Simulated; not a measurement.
Species: Lr III. Configuration: [Rn] 5f14 7s1 (the NIST ground configuration).

All-electron calculation, Dirac Kohn-Sham, Slater X-alpha with alpha = 1.047, spin-unpolarised, spherical densities, finite nucleus; Fermi nuclear charge, rms radius 5.95 fm (estimated from 0.836 A^(1/3) + 0.57 fm). Program: a radial shooting solver on a logarithmic mesh with Libxc functionals.

Energy parts (hartree):
part                    energy
total              -38019.9446
kinetic             50036.9260
electron-nucleus  -101104.0871
Hartree             13941.6523
exchange             -894.4358

Orbitals (lengths in bohr, moments of r in powers of bohr; r(90%) holds 90 % of the orbital's charge):
orbital  occ.  eigenvalue (hartree)       <r^4>   <1/r>  r(90%)
1s1/2       2             -5656.371   1.041e-07   152.8  0.0214
2s1/2       2             -1109.637  0.00001316   39.85  0.0750
2p1/2       2             -1078.140   7.156e-06   40.06  0.0641
2p3/2       4             -824.5163  0.00001697   26.09  0.0798
3s1/2       2             -291.5467   0.0004662   14.28   0.182
3p1/2       2             -276.3132   0.0003831   14.25   0.174
3p3/2       4             -215.9887   0.0007152   10.53   0.203
3d3/2       4             -191.6534   0.0004372   10.44   0.180
3d5/2       6             -180.2966   0.0005176   9.785   0.188
4s1/2       2             -79.99412    0.008902   6.136   0.378
4p1/2       2             -72.70158    0.008728   6.044   0.377
4p3/2       4             -56.00963     0.01507   4.770   0.432
4d3/2       4             -44.41098     0.01471   4.604   0.431
4d5/2       6             -41.48239     0.01693   4.373   0.447
4f5/2       6             -26.14477     0.01492   4.149   0.434
4f7/2       8             -25.30806     0.01594   4.063   0.441
5s1/2       2             -19.43453      0.1395   2.808   0.749
5p1/2       2             -16.32078      0.1576   2.702   0.773
5p3/2       4             -11.85785      0.2765   2.205   0.890
5d3/2       4              -7.26293      0.4056   1.991   0.982
5d5/2       6              -6.60340      0.4764   1.896    1.02
5f5/2       6              -1.43761       2.031   1.426    1.45
5f7/2       8              -1.32965       2.329   1.384    1.50
6s1/2       2              -3.48670       3.163   1.180    1.64
6p1/2       2              -2.50972       4.765   1.062    1.82
6p3/2       4              -1.77062       9.996  0.8510    2.19
7s1/2       1              -0.75465       111.6  0.4507    4.01

The highest occupied level is 7s1/2 at -20.535 eV. The electron density at the nucleus is 1.578e+07 e/bohr^3. The density falls to 0.001 e/bohr^3 at r = 3.89 bohr.

The run behind this took 0.46 s (wall time) on one thread (processor not recorded).
